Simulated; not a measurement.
A set of 12 reactions (isomerisation), with CCSD(T)/CBS values in kJ/mol:

| reaction | ΔE |
| --- | --- |
| `OC(F)B([SiH3])Cl` → `OB([SiH3])C(F)Cl` | -43.3 |
| `[GeH3][SiH2][GeH2][SiH2][GeH3]` → `[SiH3][GeH2][GeH2][SiH2][GeH3]` | -14.3 |
| `[SiH3]O[SiH](S)Cl` → `O[SiH2]S[SiH2]Cl` | 45.1 |
| `[SiH3]C1C=N1` → `C#C[SiH2]N` | -184.2 |
| `C=NC#CC` → `N#CC1CC1` | -141.5 |
| `[F][GeH]1[CH2][O]1` → `C[O][Ge][F]` | -177.5 |
| `CC(=N)C[SiH3]` → `CC([SiH3])C=N` | 28.9 |
| `FCC(F)OC(F)F` → `FCOC(F)C(F)F` | 18.6 |
| `C#CBN` → `BC#CN` | 173.5 |
| `OB(S)[SiH2]Cl` → `[SiH3]OB(S)Cl` | -94.8 |
| `C=C(N)B(C)O` → `B/N=C\OCC` | 168.3 |
| `N[CH]([SiH3])[SbH2]` → `[CH3][Sb]([NH2])[SiH3]` | -115.2 |

Isolated molecules relaxed with PBE0-D4/def2-TZVP; ΔE leaves out vibrations. CCSD(T)/CBS is the MP2 limit (def2-TZVPP, def2-QZVPP) plus CCSD(T) − MP2 in def2-TZVPP, frozen cores. This one scheme is used for every species. Functionals use def2-TZVPP. B3LYP here is the variant with VWN-RPA as its local correlation; programs differ in this. Elements past krypton have def2 core potentials. For Ge, Sb outer-core shells are correlated without core-valence functions, which leaves a few kJ/mol of doubt a bond. Scalar relativity is left out up to krypton. Each species was taken in one conformer, which may not be the lowest.

Give the mean, mean absolute and largest difference (level minus CCSD(T)/CBS, kJ/mol) for: B3LYP-D4, ωB97X-V, B2PLYP, PBE, r2SCAN, B3LYP, MP2/def2-TZVPP, SCS-MP2/def2-TZVPP, CCSD/def2-TZVPP, CCSD(T)/def2-TZVPP, HF/def2-QZVPP, MP2/def2-QZVPP, SCS-MP2/def2-QZVPP, MP2/CBS(def2). (Best estimate.)

The calculation gave: 
```json
{"level": "B3LYP-D4", "mean": "-2.8", "mean absolute": "9.2", "largest": "-24.9"}
{"level": "ωB97X-V", "mean": "-0.7", "mean absolute": "7.7", "largest": "25.6"}
{"level": "B2PLYP", "mean": "-2.5", "mean absolute": "5.4", "largest": "-16.3"}
{"level": "PBE", "mean": "0.6", "mean absolute": "12.9", "largest": "36.0"}
{"level": "r2SCAN", "mean": "0.0", "mean absolute": "7.6", "largest": "-28.0"}
{"level": "B3LYP", "mean": "-3.3", "mean absolute": "9.8", "largest": "-25.5"}
{"level": "MP2/def2-TZVPP", "mean": "-0.4", "mean absolute": "4.4", "largest": "-16.5"}
{"level": "SCS-MP2/def2-TZVPP", "mean": "-1.2", "mean absolute": "5.4", "largest": "-12.8"}
{"level": "CCSD/def2-TZVPP", "mean": "0.2", "mean absolute": "4.2", "largest": "-9.4"}
{"level": "CCSD(T)/def2-TZVPP", "mean": "1.2", "mean absolute": "4.1", "largest": "10.0"}
{"level": "HF/def2-QZVPP", "mean": "-5.9", "mean absolute": "12.5", "largest": "-25.3"}
{"level": "MP2/def2-QZVPP", "mean": "-1.1", "mean absolute": "4.4", "largest": "-13.2"}
{"level": "SCS-MP2/def2-QZVPP", "mean": "-1.6", "mean absolute": "3.9", "largest": "-9.8"}
{"level": "MP2/CBS(def2)", "mean": "-1.6", "mean absolute": "4.8", "largest": "-11.1"}
```

The largest T1 diagnostic in the set is 0.015, for `BC#CN` (customary mark 0.02).

CCSD(T)/CBS is a level of theory with its own doubt, and the functionals carry their triple-zeta basis error, so these figures describe this set and don't rank the functionals.

Wall-clock times of runs on species here (7 to 17 atoms): PBE0-D4/def2-TZVPP single point (24 runs), 1.5 to 7.5 s each on 2 to 4 threads, plus one NVIDIA H100 GPU for 4 of the runs; B3LYP-D4/def2-TZVPP single point (24 runs), 2.1 to 14 s each on 2 to 4 threads, plus one NVIDIA H100 GPU for 4 of the runs; MP2/def2-QZVPP single point (23 runs), 3.9 to 59 s each on 2 to 4 threads, plus one NVIDIA H100 GPU for 5 of the runs; CCSD(T)/def2-QZVPP single point, 29 s on one NVIDIA H100 GPU, with 2 threads; CCSD(T)/def2-TZVPP single point (24 runs), 6.5 s to 18 min each on 2 to 4 threads, plus one NVIDIA H100 GPU for 5 of the runs; PBE0-D4/def2-TZVP vibrational analysis (9 runs), 57 s to 6.1 min each on 2 to 4 threads. They ran on various AMD EPYC, Arm Neoverse and Intel Xeon processors (where recorded). Some hosts and some GPUs were shared with other jobs. The program was a development build.
